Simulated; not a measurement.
Ideal-gas functions of `O[CH](Cl)[GeH3]` at 400 K and 1 bar, from a frequency run at PBE0-D4/def2-TZVP.

Molar mass 141.11 g/mol, point group C1 (symmetry number 1), electronic degeneracy 1, moments of inertia 87.67, 258.175, 328.654 u Å². Harmonic wavenumbers (cm⁻¹, unscaled): 117, 160, 248, 337, 437, 470, 561, 668, 721, 815, 874, 877, 1122, 1166, 1270, 1396, 2159, 2177, 2190, 3070, 3808.

Use S(trans) = R[1.5 ln M + 2.5 ln T − 1.1517]; rotational temperatures θ = 24.2544 K / I; S(rot) = R[ln(√π/σ · √(T³/θAθBθC)) + 1.5]; for each mode x = 1.438777 ν̃/T, S = R[x/(eˣ − 1) − ln(1 − e⁻ˣ)] and H = RT x/(eˣ − 1); 1 cm⁻¹ = 0.0119627 kJ/mol; R = 8.31446 J/(mol·K).

Task: By hand: the entropy, in J/(mol·K).

Result: Translation 176.7. Rotation: θ = 0.2767, 0.0939, 0.0738 K, giving 118.0. Vibration, mode by mode: 15.57, 13.02, 9.53, 7.21, 5.36, 4.87, 3.76, 2.78, 2.39, 1.83, 1.54, 1.53, 0.75, 0.66, 0.49, 0.33, 0.03, 0.03, 0.03, 0.00, 0.00, in all 71.7. Electronic 0.0. Sum 366.4 J/(mol·K).

Task: By hand: H − E and G − E in kJ/mol, counted from the electronic energy.

Result: Zero-point energy ½ × 24643 × 0.0119627 = 147.4; thermal vibration 16.3; translation, rotation and pV give 4 RT = 13.3. H − E = 177.0 kJ/mol, and G − E = 177.0 − 400 × 366.4/1000 = 30.4 kJ/mol.

Vibration gives 20 % of the entropy, 15.6 J/(mol·K) of it from the mode under 150 cm⁻¹: soft modes count most, and the harmonic formula is weakest for them. The sum counts one conformer and one mirror image; others add a mixing term.

Wall-clock times of runs on this molecule (9 atoms): PBE0-D4/def2-TZVP relaxation, 24 s; PBE0-D4/def2-TZVP vibrational analysis, 1.9 min. They ran on 4 threads of Arm Neoverse V2. The hosts were shared, and the program was a development build.
